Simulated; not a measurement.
Gas-phase electronic energies from the program, PBE0-D4/def2-TZVP geometries. CCSD(T)/CBS adds triple-zeta CCSD(T) − MP2 to the extrapolated MP2 energy (def2 sets, frozen cores). Functionals use def2-TZVPP. One conformer a species, not always the lowest.

Consider the redistribution: `N[Si](N)(F)F` + `N=C([SiH3])Cl` → `N[Si](N)(F)Cl` + `N=C(F)[SiH3]`.

Is it downhill or uphill in electronic energy at CCSD(T)/CBS, and by how much? (An estimate is asked.)

The calculation gave: Uphill: ΔE = +0.68 eV.

What do these levels give: BLYP-D4, B2PLYP, revPBE, CAM-B3LYP, SCS-MP2/def2-TZVPP, SCS-MP2/def2-QZVPP? (An estimate is asked.)

The program gave: BLYP-D4 0.64, B2PLYP 0.66, revPBE 0.55, CAM-B3LYP 0.59, SCS-MP2/def2-TZVPP 0.70, SCS-MP2/def2-QZVPP 0.71 eV.

Largest T1 diagnostic among the species: 0.014.

Leaving LDA and LC-ωPBE aside and taking each functional with its dispersion term where it has one, the values, not all of them listed here, spread over 0.13 eV, from ωB97X-V to B2PLYP. In def2-TZVPP, CCSD(T) changes the Hartree–Fock value by +0.08 eV (the triples alone add +0.01 eV) and MP2 changes it by +0.12 eV.

Wall times of runs on species here (8 to 9 atoms): BLYP-D4/def2-TZVPP single point (4 runs), 1.2 to 9.1 s each; PBE0-D4/def2-TZVP vibrational analysis (4 runs), 77 s to 6.4 min each. They ran on 2 to 4 threads of various AMD EPYC, Arm Neoverse and Intel Xeon processors. The hosts were shared, so the times are rough. The program was a development build.
